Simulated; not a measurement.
RuCp(C5H4SiH3) (C₁₀H₁₂RuSi). Total charge 0; singlet. Geometry r2SCAN-D4/def2-SVP, basis def2-TZVP.

```tsv
run	HOMO (eV)	LUMO (eV)
A	-4.99	-0.73
B	-8.53	2.29
C	-5.10	-0.58
D	-6.18	0.17
E	-4.80	-0.95
F	-8.54	1.77
```

In the def2 sets Ru takes a core potential; there is no spin–orbit coupling. Single mean-field runs in def2-TZVP are fitted with def2-universal-jkfit.

Task: The runs used B97M-V, PBE, PBE0, r2SCAN, ωB97M-V, ωB97X-V. Estimate which is which.

Result: A r2SCAN (0 % exact exchange); B ωB97X-V (range-separated); C B97M-V (0 % exact exchange); D PBE0 (25 % exact exchange); E PBE (0 % exact exchange); F ωB97M-V (range-separated). Exact exchange lowers occupied and raises empty levels; among semilocal functionals meta-GGAs tend to open the gap a little, and such runs are hard to tell apart. The gap grows from 3.85 eV (PBE) to 10.82 eV (ωB97X-V).

Cost: 6 timed runs behind this (inputs of 24 atoms) needed 6 to 10 s of wall time each (median 7.8 s), on one NVIDIA H100 GPU, with 2 threads of AMD EPYC 7R13. The hosts and some GPUs were shared with other jobs. The program was a development build.
